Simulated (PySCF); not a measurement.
A PySCF script (with the pyscf-properties extension) for the NMR shieldings of `CN(C)[SiH2][C@@H]([SiH3])[GeH3]`, C3H15GeNSi2, on a GFN2-xTB geometry:

```python
import basis_set_exchange as bse
import numpy as np
from pyscf import gto, dft
from pyscf.prop import nmr

atoms = """
C     1.919317    0.872955   -0.698408
N     1.522572    0.200083    0.513140
C     2.615135    0.083941    1.444421
Si    0.261115   -0.969494    0.541068
C    -1.218467   -0.319398   -0.448688
Si   -2.692681   -1.506496   -0.349400
Ge   -1.762619    1.464757    0.172848
H     1.062664    0.984843   -1.358782
H     2.704486    0.323008   -1.233038
H     2.306844    1.867646   -0.458895
H     3.014835    1.075953    1.671357
H     2.262739   -0.372880    2.364515
H     3.430927   -0.530197    1.043632
H    -0.071564   -1.114080    1.962133
H     0.627302   -2.294073   -0.007694
H    -0.936601   -0.235413   -1.499779
H    -3.825045   -0.962419   -1.108787
H    -3.091168   -1.694603    1.046697
H    -2.316203   -2.797605   -0.931698
H    -2.197519    1.455232    1.604705
H    -0.690031    2.507868    0.048062
H    -2.936450    1.979758   -0.620320
"""
names = dict.fromkeys(["C", "N", "Si", "Ge", "H"], "pcSseg-1")
basis = {el: gto.basis.parse(bse.get_basis(n, elements=[el], fmt="nwchem")) for el, n in names.items()}
mol = gto.M(atom=atoms, basis=basis, charge=0, verbose=0)
mf = dft.RKS(mol, xc="PBE0")
mf.grids.level = 2
mf.grids.alignment = dft.numint.BLKSIZE   # the property module wants whole blocks of grid points
mf.conv_tol = 1e-9
mf.kernel()

calc = nmr.RKS(mf)   # GIAO
C = mf.mo_coeff
Co = C[:, mf.mo_occ > 0]
resp = mf.gen_response(singlet=True, hermi=2)
def vind(x):   # induced exchange potential for any number of trial vectors
    d = np.einsum("pi,xij,qj->xpq", C, 2 * x.reshape(-1, C.shape[1], Co.shape[1]), Co, optimize=True)
    return np.einsum("xpq,pi,qj->xij", resp(d - d.transpose(0, 2, 1)), C, Co, optimize=True).ravel()
mo1, _ = nmr.rhf.solve_mo1(calc, with_cphf=vind)
sigma = calc.kernel(mo1)
for i, s in enumerate(sigma):   # ppm
    print("%2d %-2s %9.2f" % (i, mol.atom_pure_symbol(i), np.trace(s) / 3))
```

Q: Give the expected output.

A: 
```
 0 C     147.66
 1 N     248.19
 2 C     144.83
 3 Si    372.79
 4 C     203.58
 5 Si    422.41
 6 Ge   1552.43
 7 H      29.02
 8 H      29.45
 9 H      29.33
10 H      29.16
11 H      28.85
12 H      29.26
13 H      27.21
14 H      26.73
15 H      32.09
16 H      27.59
17 H      27.86
18 H      27.53
19 H      28.17
20 H      27.85
21 H      27.95
```

These numbers come from an equivalent density-fitted implementation of the same equations, which agrees with the script to about 0.01 ppm for H and up to a few tenths of a ppm for heavy atoms, so last digits may differ.

Relativistic effects, spin–orbit coupling among them, are left out; they matter for Ge and for the light atoms bonded to it.

Size and cost of the density-fitted run: 232 basis functions, 100 s wall time on 1 thread of an Arm Neoverse N1, shared host; peak memory 0.98 GiB.
